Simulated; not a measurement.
The hassium ion Hs9+, configuration [Rn] 5f13 (the NIST ground configuration).

Calculated with a radial shooting solver on a logarithmic mesh with Libxc functionals: scalar-relativistic Kohn-Sham, r2SCAN, spin-polarised, spherical densities, finite nucleus; open shells are filled with parallel spins first (spin-orbit coupling, left out, can overturn this in heavy ions); meta-GGA in the generalised Kohn-Sham scheme; Fermi nuclear charge, rms radius 5.97 fm (estimated from 0.836 A^(1/3) + 0.57 fm).

Energy parts (hartree):
total: -42510.8455
kinetic: 54609.5077
electron-nucleus: -111327.5520
Hartree: 14838.4053
exchange-correlation: -631.2064

Orbitals (lengths in bohr, moments of r in powers of bohr; r(90%) holds 90 % of the orbital's charge):
| orbital | occ. | eigenvalue (hartree) | <1/r> | r(90%) |
|---|---|---|---|---|
| 1s down | 1 | -6410.396 | 170.6 | 0.0199 |
| 1s up | 1 | -6410.396 | 170.6 | 0.0199 |
| 2s up | 1 | -1287.358 | 40.33 | 0.0696 |
| 2s down | 1 | -1287.358 | 40.33 | 0.0696 |
| 2p up | 3 | -992.9022 | 29.85 | 0.0717 |
| 2p down | 3 | -992.9019 | 29.85 | 0.0717 |
| 3s up | 1 | -345.6220 | 14.51 | 0.169 |
| 3s down | 1 | -345.6096 | 14.52 | 0.169 |
| 3p up | 3 | -266.4171 | 11.66 | 0.185 |
| 3p down | 3 | -266.4032 | 11.66 | 0.185 |
| 3d up | 5 | -214.3599 | 10.55 | 0.175 |
| 3d down | 5 | -214.3490 | 10.55 | 0.175 |
| 4s up | 1 | -100.3518 | 6.352 | 0.350 |
| 4s down | 1 | -100.3461 | 6.351 | 0.350 |
| 4p up | 3 | -74.62245 | 5.278 | 0.391 |
| 4p down | 3 | -74.61952 | 5.278 | 0.391 |
| 4d up | 5 | -54.70022 | 4.732 | 0.413 |
| 4d down | 5 | -54.69598 | 4.732 | 0.413 |
| 4f up | 7 | -35.67105 | 4.377 | 0.408 |
| 4f down | 7 | -35.66086 | 4.377 | 0.408 |
| 5s up | 1 | -28.58062 | 2.974 | 0.687 |
| 5s down | 1 | -28.55095 | 2.976 | 0.687 |
| 5p up | 3 | -20.17037 | 2.474 | 0.792 |
| 5p down | 3 | -20.13119 | 2.475 | 0.792 |
| 5d up | 5 | -13.02123 | 2.112 | 0.914 |
| 5d down | 5 | -12.97850 | 2.112 | 0.914 |
| 6s up | 1 | -8.56104 | 1.359 | 1.40 |
| 6s down | 1 | -8.53454 | 1.356 | 1.40 |
| 5f up | 7 | -6.38358 | 1.675 | 1.17 |
| 5f down | 6 | -6.34350 | 1.674 | 1.17 |
| 6p up | 3 | -6.22531 | 1.094 | 1.68 |
| 6p down | 3 | -6.20941 | 1.092 | 1.68 |

The highest occupied level is 6p down at -168.97 eV. The electron density at the nucleus is 2.819e+07 e/bohr^3 (large components only). Summed over all electrons, <r^2> = 31.00 bohr^2, which gives a Langevin (diamagnetic) susceptibility term of -24.6 x 10^-6 cm^3/mol.

Time and hardware: the calculation behind this took 0.3 s on one thread (processor not recorded).
